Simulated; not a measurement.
Mo II, 41 electrons, occupied as [Kr] 4d5. All-electron calculation, non-relativistic Kohn-Sham, exchange-only B88, spin-polarised, spherical densities, point nucleus; open shells are filled with parallel spins first (spin-orbit coupling, left out, can overturn this in heavy ions); relativity is left out, which matters for an element this heavy. Program: a radial shooting solver on a logarithmic mesh with Libxc functionals.

Normalised radial functions P(r) = r R(r), r in bohr:

| r | 4p up |
|---|---|
| 0.002383 | 0.0017 |
| 0.002752 | 0.0023 |
| 0.003153 | 0.0029 |
| 0.003612 | 0.0038 |
| 0.004138 | 0.0049 |
| 0.004779 | 0.0065 |
| 0.005475 | 0.0084 |
| 0.006273 | 0.0109 |
| 0.007245 | 0.0142 |
| 0.0083 | 0.0182 |
| 0.009509 | 0.0233 |
| 0.01089 | 0.0297 |
| 0.01258 | 0.0383 |
| 0.01441 | 0.0483 |
| 0.01651 | 0.0607 |
| 0.01892 | 0.0756 |
| 0.02185 | 0.0948 |
| 0.02503 | 0.1162 |
| 0.02868 | 0.1410 |
| 0.03286 | 0.1691 |
| 0.03795 | 0.2019 |
| 0.04348 | 0.2346 |
| 0.04981 | 0.2674 |
| 0.05753 | 0.2993 |
| 0.06591 | 0.3232 |
| 0.07551 | 0.3365 |
| 0.08651 | 0.3342 |
| 0.09991 | 0.3090 |
| 0.1145 | 0.2589 |
| 0.1311 | 0.1804 |
| 0.1502 | 0.0741 |
| 0.1735 | -0.0633 |
| 0.1988 | -0.2052 |
| 0.2278 | -0.3425 |
| 0.263 | -0.4599 |
| 0.3013 | -0.5216 |
| 0.3452 | -0.5159 |
| 0.3955 | -0.4314 |
| 0.4568 | -0.2562 |
| 0.5233 | -0.0242 |
| 0.5996 | 0.2454 |
| 0.6869 | 0.5174 |
| 0.7933 | 0.7665 |
| 0.9089 | 0.9320 |
| 1.041 | 1.0082 |
| 1.193 | 0.9912 |
| 1.378 | 0.8877 |
| 1.579 | 0.7372 |
| 1.808 | 0.5666 |
| 2.089 | 0.3935 |
| 2.393 | 0.2561 |
| 2.741 | 0.1522 |
| 3.141 | 0.0819 |
| 3.627 | 0.0376 |
| 4.156 | 0.0159 |
| 4.761 | 0.0058 |
| 5.455 | 0.0018 |
| 6.3 | 0.0004 |
| 7.217 | 0.0001 |

4p up: eigenvalue -44.542 eV, 2 radial nodes at r = 0.163, 0.530 bohr, <r> = 1.26 bohr, 90 % of the charge inside 1.87 bohr.

The calculation behind this took 0.21 s (wall time) on one thread (processor not recorded).
